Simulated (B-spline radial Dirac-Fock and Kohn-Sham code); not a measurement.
Model: Dirac-Fock ΔSCF + Breit + QED. Program: a radial B-spline solver. Free atoms and ions in their tabulated ground configurations, energies from the vacuum level.

Question: Order these levels by binding energy, lowest first.
A. Rb⁴⁺ 1s
B. Mt 3p3/2
C. Fm⁵⁺ 3s
D. Ir⁺ 2s
E. Ho⁴⁺ 2p1/2
F. Tl 2p1/2

Answer: B (6879.4 eV), C (7293.9 eV), E (8980.0 eV), D (13445.8 eV), F (14705.2 eV), A (15263.3 eV).

Values without a named source are computed, but for edge energies of neutral atoms, which are taken from tables.
